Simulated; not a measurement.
Reactions of C2H5NSeSi (`N=C=C([SiH3])[SeH]`).

Calculated with an electronic-structure code (gas phase, PBE0-D4/def2-TZVP geometries, no zero-point term in ΔE). CCSD(T)/CBS is the MP2 limit (def2-TZVPP, def2-QZVPP) plus CCSD(T) − MP2 in def2-TZVPP, frozen cores. This one scheme is used for every species. DFT in def2-TZVPP. For Ge, Se outer-core shells are correlated without core-valence functions, which leaves a few kJ/mol of doubt a bond. Scalar relativity is left out up to krypton. One conformer a species, not always the lowest.

| reaction | HF/CBS(def2) (kJ/mol) | PBE0-D4 (kJ/mol) | ωB97X-V (kJ/mol) | CCSD/CBS(def2) (kJ/mol) |
| --- | --- | --- | --- | --- |
| `N=C=C([SiH3])[SeH]` + `[SiH3]P` → `P[SiH2][SeH]` + `N=C=C[SiH3]` | -108 | -107 | -103 | -108 |
| `N=C=C([SiH3])[SeH]` + `B[CH2][GeH3]` → `B[CH2][GeH2][SeH]` + `N=C=C[SiH3]` | -110 | -102 | -101 | -104 |
| `N=C=C([SiH3])[SeH]` + `C=CN=C` → `C=C/N=C\[SeH]` + `N=C=C[SiH3]` | -2 | -20 | -17 | -13 |
| `N=C=C([SiH3])[SeH]` + `C[O][GeH]([F])[Cl]` → `C[O][Ge]([F])([Cl])[SeH]` + `N=C=C[SiH3]` | -107 | -107 | -106 | -108 |
| `N=C=C([SiH3])[SeH]` + `O=CO` → `O=C(O)[SeH]` + `N=C=C[SiH3]` | -14 | -20 | -19 | -15 |
| `N=C=C([SiH3])[SeH]` + `BC=C` → `C=CB[SeH]` + `N=C=C[SiH3]` | -126 | -137 | -131 | -135 |

(1) Give the CCSD(T)/CBS values in the same order. (An estimate is asked.)

Largest T1 diagnostic: 0.016, for `O=CO`.

Results:

(1) The calculation gave: -106, -102, -15, -106, -15, -135 kJ/mol.

Wall times of runs on species here (5 to 11 atoms): PBE0-D4/def2-TZVPP single point (14 runs), 1.6 to 4.5 s each on 2 to 4 threads, plus one NVIDIA H100 GPU for one of the runs; CCSD(T)/def2-QZVPP single point (2 runs), 16 s to 8 min each on 2 threads, plus one NVIDIA H100 GPU for one of the runs. They ran on various AMD EPYC, Arm Neoverse and Intel Xeon processors (where recorded). Some hosts and some GPUs were shared with other jobs. The program was a development build.
